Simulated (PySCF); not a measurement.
C5H9F3Ge.
Structure used (PBE0-D3(BJ)/def2-SVP), in Å, numbered top down from 1:
```
atom  x, y, z in Å
F1    -2.2615   -0.4588   -1.7888
C2    -2.3814   -0.3838   -0.4575
F3    -3.5736    0.1666   -0.1990
F4    -2.4151   -1.6405    0.0050
C5    -1.2689    0.4086    0.1747
C6     0.1175   -0.1955   -0.0035
C7     0.7037   -0.2110   -1.4392
Ge8    2.4987   -0.0286   -0.6358
C9     1.2373    0.5343    0.7790
H10   -1.3082    1.4256   -0.2474
H11   -1.5116    0.4902    1.2457
H12    0.0781   -1.2382    0.3568
H13    0.4341   -1.0694   -2.0675
H14    0.4473    0.7119   -1.9847
H15    3.4913    0.9984   -1.2112
H16    3.2182   -1.3605   -0.3532
H17    1.3698    0.2367    1.8283
H18    1.1039    1.6281    0.7372
```

The closed-shell ground state was solved at several levels (PySCF, density fitting, gas phase). The calculation is non-relativistic and has no spin–orbit coupling, an omission that weighs most on germanium.

```
        level  basis functions  total energy (Eh)  HOMO (eV)  LUMO (eV)  gap (eV)  dipole (D)
 PBE/pcSseg-1              222         -2571.3655      -6.90      -0.33      6.57        1.96
PBE0/pcSseg-1              222         -2571.4338      -8.13       0.49      8.62        2.21
```

What might B3LYP/def2-SVPD (279 basis functions) give for the same quantities?

Total energy -2571.9165 Eh, HOMO -7.88 eV, LUMO -0.09 eV, gap 7.79 eV, dipole 2.29 D.

Over all these levels, which gives the widest orbital gap and which the narrowest?

PBE0/pcSseg-1 (global hybrid, 25 % exact exchange) has the widest, 8.62 eV, and PBE/pcSseg-1 (GGA) the narrowest, 6.57 eV. The two share the basis. From the narrowest to the widest the HOMO moves by -1.23 eV and the LUMO by +0.82 eV.

How far do the dipole and the HOMO energy spread over the levels?

The dipole runs from 1.96 to 2.29 D (mean 2.15 D) and the HOMO from -8.13 to -6.90 eV.

One conformer stands for the species.

Wall-clock times with 18 atoms in the input: PBE0/pcSseg-1 NMR shielding, 85 s; PBE/pcSseg-1 NMR shielding, 93 s; TDDFT B3LYP/def2-SVPD, 14 min. They ran on one thread of Arm Neoverse N1. Each time covers all that its run computed. The hosts were shared with other jobs.
